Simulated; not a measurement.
Results at the PBE0-D4/def2-TZVP geometry: ideal-gas entropy at 298 K and 1 bar (rigid rotor, harmonic PBE0-D4/def2-TZVP) 338 J/(mol·K); size of the dipole moment (B3LYP/def2-TZVPP) 1.59 D; size of the dipole moment (PBE/def2-TZVPP) 1.57 D.

Each molecule was computed in one conformer, which needn't be the lowest.

Problem. Which molecule gave them?
A. `[CH3][In][SH]`•
B. `C=C[SiH](Cl)[SiH]Cl`•
C. `C[B]C`•
D. `[CH2]SSC`•

Solution. D. The others give `C[B]C`•: 297, 1.02, 1.10; `[CH3][In][SH]`•: 346, 2.43, 2.33; `C=C[SiH](Cl)[SiH]Cl`•: 419, 1.12, 1.15.

B3LYP here is the variant with VWN-RPA as its local correlation; programs differ in this.

Wall times of runs on species here: PBE0-D4/def2-TZVP vibrational analysis (4 runs), 56 s to 2 min each. They ran on 2 to 4 threads of Arm Neoverse V2 (where recorded), plus one NVIDIA H100 GPU for one of the runs. Some shared hosts and GPUs; development build.
